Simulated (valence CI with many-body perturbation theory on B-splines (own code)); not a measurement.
Results of a calculation; reference values are marked as such.
At⁶³⁺: input, log and results

Level of theory: configuration interaction combined with many-body perturbation theory (CI+MBPT): four valence electrons over a frozen Dirac-Fock core [Ar], a basis of 6 s, 6 p, 5 d, 5 f, 1 g functions for each j, with the one-electron correlation potential Σ1 (screened to all orders), the two-electron term Σ2, the three-electron term Σ3, Breit, model QED; selected single and double excitations, second order for the rest, scaled by the run's own slope (own B-spline code, finite nucleus).

Command, and the settings that its task file holds:

```sh
python run_cv.py task.json out
```

```
atom At  Z=85  mass_number=210  rms_radius_fm=5.5391
core [Ar]
valence 3d4
avg = 0
basis = S
breit = 1
cap = 10000
capref = 1200
cscale = 1
de = -74.817
dress = 0
eps = 2e-08
extrap = 1
h = 0.27
hh = 1
l2 = 3
lcore = 6
maxit = 60
n2 = 5
natural = 1
nlev = 21
nno = [3, 3, 3, 3, 1]
nroot = 26
nsp = [3, 3, 2, 2, 0]
pt2 = 1
qed = 1
rpa = 1
s1 = 1
s2 = 1
s3 = 1
screen = 1
tol = 2e-05
whole = 1
```

It took 17 s on 1 thread of AMD EPYC 7R32 (Zen 2) (shared host).

Log. The first blocks belong to the next ion, which gives the ionisation energy. Fields: 2J, parity (1 odd), roots, reference size, generating configurations, candidates as configurations/state functions, variational space P, stored matrix elements, Davidson steps; e2 is the range of second-order energies in hartree. The first line gives the box (bohr), its intervals, the orbitals and the steps of their self-consistent field. Window is the range of levels sought, series limit the energy at which the first omitted orbital would enter, core excitation an estimate of the first excitation out of the core, left out the lowest levels not solved, and shifts from estimates the range by which levels moved from their first estimate, all in cm⁻¹.

```
rmax 1.8 intervals 55 orbitals 40 references ['3d4'] scf 3 t 0.4
2J=3 par=0 roots 2 ref 27 generators 3 cand 795/1922 P 422/1000 nnz 0 it 0
2J=3 par=0 roots 2 ref 27 generators 4 cand 389/949 P 681/1691 nnz 0 it 5
   second order: generators 7 cand 873/2024 e2 -0.00000 -0.00000
reference levels 556, estimated 27, window 2343264 1/cm; series limit 37704340, core excitation 2929080
2J=0 par=0 roots 3 ref 17 generators 4 cand 211/340 P 1033/1880 nnz 0 it 3
2J=0 par=0 roots 3 ref 17 generators 4 cand 125/188 P 1096/1993 nnz 0 it 3
   second order: generators 4 cand 62/75 e2 -0.00000 -0.00000
2J=2 par=0 roots 3 ref 36 generators 3 cand 695/2875 P 724/3542 nnz 3.1e+06 it 4
2J=2 par=0 roots 3 ref 36 generators 3 cand 478/1864 P 1082/5089 nnz 5.9e+06 it 4
   second order: generators 3 cand 120/317 e2 -0.00000 -0.00000
2J=8 par=0 roots 5 ref 42 generators 4 cand 857/5041 P 496/3551 nnz 3.2e+06 it 4
2J=8 par=0 roots 5 ref 42 generators 4 cand 687/4031 P 1128/7329 nnz 1.2e+07 it 5
   second order: generators 4 cand 55/253 e2 -0.00000 -0.00000
2J=4 par=0 roots 5 ref 51 generators 4 cand 879/5217 P 536/3564 nnz 3.1e+06 it 4
2J=4 par=0 roots 5 ref 51 generators 4 cand 698/4203 P 1155/7370 nnz 1.2e+07 it 4
   second order: generators 4 cand 79/397 e2 -0.00000 -0.00000
2J=6 par=0 roots 4 ref 49 generators 3 cand 902/5711 P 459/3561 nnz 3.3e+06 it 5
2J=6 par=0 roots 4 ref 49 generators 3 cand 745/4697 P 1081/7786 nnz 1.4e+07 it 5
   second order: generators 3 cand 123/472 e2 -0.00000 -0.00000
2J=10 par=0 roots 2 ref 25 generators 2 cand 720/3310 P 530/3524 nnz 3.4e+06 it 4
2J=10 par=0 roots 2 ref 25 generators 2 cand 553/2304 P 892/5430 nnz 7.4e+06 it 4
   second order: generators 2 cand 191/398 e2 -0.00000 -0.00000
2J=12 par=0 roots 2 ref 14 generators 2 cand 417/1489 P 784/3514 nnz 3.2e+06 it 3
2J=12 par=0 roots 2 ref 14 generators 2 cand 151/486 P 890/3884 nnz 3.8e+06 it 4
   second order: generators 2 cand 45/116 e2 -0.00000 -0.00000
left out: unestimated 3457554, estimated 3295805, shifts from estimates -142 to 4
operators 1.3
```

The Davidson iterations converged.

The last digits are not significant, and no measured levels were compared; by estimate large intervals hold to a few tenths of a per cent, small ones and those within an open d or f shell to about a per cent. The list stops below the first excitations out of the core. Only levels of the ground parity were solved; by the run's estimate the other parity begins above the list, which can be wrong where configurations are misplaced.

```yaml
Valence_energy: -1075.367 hartree
Ionisation_energy: "7063.7 eV (NIST: 7068 ± 19 eV (theoretical))"
Reference_configurations_for_the_orbitals: 3d4
Radial_orbitals: 40
Box_radius: 1.791 bohr
Largest_variational_space: 7786
Lowest_levels: (3d3/2^4) J=0 0, (3d3/2^3 3d5/2) J=1 983950, (3d3/2^3 3d5/2) J=4 1092200, (3d3/2^3 3d5/2) J=2 1135300, (3d3/2^3 3d5/2) J=3 1164900, (3d3/2^2 3d5/2^2) J=2 [a] 2047600, (3d3/2^2 3d5/2^2) J=0 2051200, (3d3/2^2 3d5/2^2) J=4 [a] 2073900, (3d3/2^2 3d5/2^2) J=3 [a] 2096500, (3d3/2^2 3d5/2^2) J=5 2122800, (3d3/2^2 3d5/2^2) J=6 2146300, (3d3/2^2 3d5/2^2) J=1 2186700, (3d3/2^2 3d5/2^2) J=3 [b] 2204900, (3d3/2^2 3d5/2^2) J=4 [b] 2211000 cm⁻¹
```

Levels are named by their leading jj configuration (3d3/2^4 stands for four electrons in 3d with j = 3/2), which in mixed levels can hold well under half, so a name can repeat and another be missing. Letters in brackets count levels of one name in rising energy.
